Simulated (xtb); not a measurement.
Someone meant to run GFN2-xTB in xtb on C$_{5}$H$_{13}$O$_{3}$Si, doublet, at a GFN2-xTB geometry, atoms displaced at random by about 0.06 Å a coordinate.

The xtb input:
```
$ xtb mol.xyz --gfn 2 --chrg 0 --uhf 1 --ohess --alpb bezene --json

# file mol.xyz
22

C      2.94258462     0.36422333     0.62422147
C      1.71794423     1.22680833     0.87701252
O      0.59834212     0.43045714     0.73711573
Si     0.00532864    -0.34356727    -0.57370828
C      0.51953678    -2.22804034    -0.45284494
O      0.58567358     0.07363634    -2.00075212
O     -1.60675541    -0.59820434    -0.42412898
C     -2.41579217    -0.15390656     0.49876823
C     -2.48865369     1.36797247     0.58443179
H      3.76493526     0.99165045     0.97831326
H      2.99147611    -0.50575271     1.23996828
H      2.84854888     0.07740683    -0.50730950
H      1.64615527     2.20336879     0.39528720
H      1.72302478     1.38551103     2.12244297
H      1.62882591    -2.28036701    -0.61331973
H      0.45515791    -2.32535877     0.70196124
H     -0.08255455    -2.80649658    -0.94411813
H     -3.45212200    -0.71490096     0.31753841
H     -2.19545840    -0.56946237     1.54667497
H     -2.85361171     1.91042324    -0.25926212
H     -3.31772579     1.62985017     1.23151266
H     -1.55497441     1.83976879     0.80133669
```

What the program printed (banner, timings and long lists left out):

```
   ID    Z sym.   atoms
    1    6 C      1, 2, 5, 8, 9
    2    8 O      3, 6, 7
    3   14 Si     4
    4    1 H      10-22

           -------------------------------------------------
          |                Calculation Setup                |
           -------------------------------------------------

########################################################################
[ERROR] Program stopped due to fatal error
-2- Could not setup defaults
-1- solv_model_loadInternalParam: solvent: 'bezene' is not parametrized
########################################################################
```

Question: Diagnose this run.

Answer: The solvent name is misspelt. The program stops before any SCF cycle: `-1- solv_model_loadInternalParam: solvent: 'bezene' is not parametrized`. Mend: a solvent from the ALPB list, or none as in the mended run.
```diff
-$ xtb mol.xyz --gfn 2 --chrg 0 --uhf 1 --ohess --alpb bezene --json
+$ xtb mol.xyz --gfn 2 --chrg 0 --uhf 1 --ohess --json
```
The mended run converges to -31.32173 Eh.
